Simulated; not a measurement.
Calculated with an electronic-structure code (gas phase, PBE0-D4/def2-TZVP geometries, no zero-point term in ΔE). CCSD(T)/CBS is the MP2 limit (def2-TZVPP, def2-QZVPP) plus CCSD(T) − MP2 in def2-TZVPP, frozen cores. This one scheme is used for every species. Triplets are unrestricted, without spin–orbit coupling. Each species was taken in one conformer, which may not be the lowest.

Consider the formal loss of a carbene: `C[SiH2][SiH](N)Cl` → `[CH2]` (triplet) + `N[SiH]([SiH3])Cl`.

`C[SiH2][SiH](N)Cl`:

Z-matrix (Å, degrees):
```
C
Si 1 1.873
H 1 1.092 2 110.9
H 1 1.092 2 110.2 3 120.3
H 1 1.092 2 110.8 3 -120.2
Si 2 2.338 1 111.3 3 -177.0
H 2 1.490 1 111.1 3 61.0
H 2 1.493 1 110.7 3 -58.2
Cl 6 2.092 2 105.7 1 41.6
N 6 1.706 2 110.0 1 165.6
H 6 1.484 2 115.6 1 -73.2
H 10 1.007 6 120.3 2 -45.1
H 10 1.008 6 120.7 2 168.2
```

`[CH2]` (triplet):

Cartesian coordinates in Å:
```
C 0.006 -0.122 0.247
H 0.935 -0.231 -0.290
H -0.941 0.353 0.042
```

`N[SiH]([SiH3])Cl`:

```xyz
10

N     0.031    1.767    0.263
Si   -0.058    0.159    0.824
Si   -0.218   -1.293   -0.999
Cl    1.599   -0.468    1.920
H     0.664    2.015   -0.481
H    -0.097    2.537    0.901
H    -1.196    0.091    1.771
H    -0.118   -2.703   -0.543
H     0.900   -1.007   -1.940
H    -1.507   -1.098   -1.716
```

```csv
species,CCSD(T)/CBS(def2) energy (Eh)
`C[SiH2][SiH](N)Cl`,-1135.60184
`[CH2]` (triplet),-39.09499
`N[SiH]([SiH3])Cl`,-1096.32520
```

Q: Work out ΔE.

A: ΔE = (-39.09499) + (-1096.32520) − (-1135.60184) = 0.18165 Eh = +476.9 kJ/mol.

Largest T1 diagnostic among the species: 0.011.

From PBE to PBE0 (25 % exact exchange), in def2-TZVPP and without D4, ΔE moves by −7.5 kJ/mol. At CCSD(T), def2-SVP lies −28.4 kJ/mol from the extrapolated value and def2-TZVPP −12.9 kJ/mol. Leaving LDA and LC-ωPBE aside and taking each functional with its dispersion term where it has one, the values, not all of them listed here, spread over 33.8 kJ/mol, from r2SCAN0-D4 to ωB97X-V. LDA lies +71.2 kJ/mol from PBE without D4.

Wall times of runs on species here (3 to 13 atoms): LC-wPBE/def2-TZVPP single point (2 runs), 0.55 to 4.2 s each; PBE0-D4/def2-TZVPP single point (3 runs), 0.5 to 6.5 s each; r2SCAN0-D4/def2-TZVPP single point (3 runs), 0.81 to 9.5 s each; wB97X-V/def2-TZVPP single point (3 runs), 0.96 to 14 s each; PBE0-D4/def2-TZVP relaxation (3 runs), 2.4 to 60 s each; PBE0-D4/def2-TZVP vibrational analysis (3 runs), 1.9 s to 3.4 min each. They ran on 2 to 4 threads of AMD EPYC 7B13 or AMD EPYC 7R13 (where recorded). Some hosts were shared with other jobs. The program was a development build.
